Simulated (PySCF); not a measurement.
Job file and geometry (Å, from GFN2-xTB) of an NMR shielding run on `CC(C)C1=C[CH2][GeH2][CH2]1`, C$_{7}$H$_{14}$Ge, PySCF, GIAO PBE0/pcSseg-1 NMR shielding, non-relativistic, gas phase; density fitting, a coarse starting grid and PySCF grid level 2 are the driver's defaults:

```
$ OMP_NUM_THREADS=1 python probes_run.py task.json out

{"job": {"kind": "nmr", "xc": "PBE0", "basis": "pcSseg-1"}, "charge": 0, "multiplicity": 1}
C     -2.202844     0.064444    -0.901840
C     -1.281545    -0.701075     0.050342
C     -1.846146    -0.691893     1.472463
C      0.118187    -0.131897     0.021440
C      0.412491     1.111297     0.376042
C      1.820421     1.627712     0.326393
Ge     2.851033     0.069071    -0.326943
C      1.221588    -1.048836    -0.438955
H     -1.793719     0.062526    -1.910049
H     -2.313895     1.096891    -0.580036
H     -3.187806    -0.397157    -0.927043
H     -1.233309    -1.742201    -0.288719
H     -1.184195    -1.230511     2.147414
H     -2.824525    -1.167435     1.493593
H     -1.949964     0.327115     1.836670
H     -0.350704     1.799302     0.712939
H      2.133037     1.968437     1.315308
H      1.881412     2.492985    -0.336532
H      3.551853     0.286561    -1.641029
H      3.894219    -0.440247     0.630821
H      1.261669    -1.931908     0.201647
H      1.012332    -1.403795    -1.449877
```

Task: Write the output of this run.

Result: 
```
coarse grid: 78288 points
cycle   1  E = -2351.2030505268  dE =  1.619e-01  |g| = 9.541e-01  |ddm| = 4.234e+00
cycle   2  E = -2351.1595528538  dE =  4.350e-02  |g| = 1.006e+00  |ddm| = 1.253e+00
cycle   3  E = -2351.3019423023  dE = -1.424e-01  |g| = 9.458e-02  |ddm| = 8.239e-01
cycle   4  E = -2351.3037252120  dE = -1.783e-03  |g| = 3.744e-02  |ddm| = 1.392e-01
cycle   5  E = -2351.3040630706  dE = -3.379e-04  |g| = 8.399e-03  |ddm| = 4.361e-02
cycle   6  E = -2351.3040768866  dE = -1.382e-05  |g| = 4.050e-03  |ddm| = 1.204e-02
cycle   7  E = -2351.3040810599  dE = -4.173e-06  |g| = 6.676e-04  |ddm| = 4.104e-03
final grid: 166704 points
cycle   8  E = -2351.3041015215  dE =  4.512e-08  |g| = 9.625e-04  |ddm| = 3.210e-03
cycle   9  E = -2351.3041010885  dE =  4.329e-07  |g| = 1.629e-03  |ddm| = 2.473e-03
cycle  10  E = -2351.3041017515  dE = -6.629e-07  |g| = 1.660e-04  |ddm| = 1.569e-03
cycle  11  E = -2351.3041017584  dE = -6.904e-09  |g| = 2.438e-05  |ddm| = 1.989e-04
cycle  12  E = -2351.3041017585  dE = -9.459e-11  |g| = 2.707e-06  |ddm| = 2.372e-05
converged SCF energy = -2351.3041017585

GIAO shielding tensors (ppm)
atom      isotropic    diamagn.    paramagn.     s11        s22        s33       span
  0 C      160.512     247.344     -86.832    142.660    155.277    183.599     40.940
  1 C      149.465     244.065     -94.600    140.312    143.745    164.338     24.027
  2 C      160.532     247.194     -86.662    142.697    155.301    183.599     40.902
  3 C       26.822     263.145    -236.322    -86.598     39.736    127.329    213.928
  4 C       56.849     255.534    -198.685    -48.316     73.106    145.758    194.074
  5 C      166.817     252.400     -85.584    148.071    158.374    194.005     45.934
  6 Ge    1467.110    2753.903   -1286.794   1357.472   1457.187   1586.670    229.198
  7 C      162.814     248.819     -86.006    134.213    161.246    192.981     58.768
  8 H       30.471      31.126      -0.655     26.071     29.082     36.260     10.189
  9 H       30.746      31.739      -0.994     27.062     30.104     35.072      8.010
 10 H       30.660      29.935       0.725     26.383     27.685     37.911     11.527
 11 H       29.587      33.588      -4.001     25.537     29.637     33.587      8.050
 12 H       30.472      30.939      -0.467     26.074     29.077     36.265     10.191
 13 H       30.661      29.788       0.872     26.382     27.690     37.910     11.528
 14 H       30.740      31.599      -0.859     27.050     30.109     35.063      8.013
 15 H       25.867      35.250      -9.383     22.518     24.614     30.469      7.951
 16 H       29.695      29.786      -0.091     24.340     27.267     37.478     13.138
 17 H       29.695      29.900      -0.205     24.342     27.262     37.482     13.140
 18 H       27.510      28.671      -1.162     21.197     21.567     39.765     18.568
 19 H       27.511      28.679      -1.168     21.197     21.568     39.769     18.572
 20 H       29.715      30.958      -1.243     24.164     29.060     35.921     11.756
 21 H       29.713      31.044      -1.331     24.164     29.063     35.913     11.749
```

Relativistic effects, spin–orbit coupling among them, are left out; they matter for Ge and for the light atoms bonded to it.

Size and cost of the density-fitted run: 230 basis functions, 120 s wall time on 1 thread of an Arm Neoverse N1, shared host; peak memory 1 GiB.
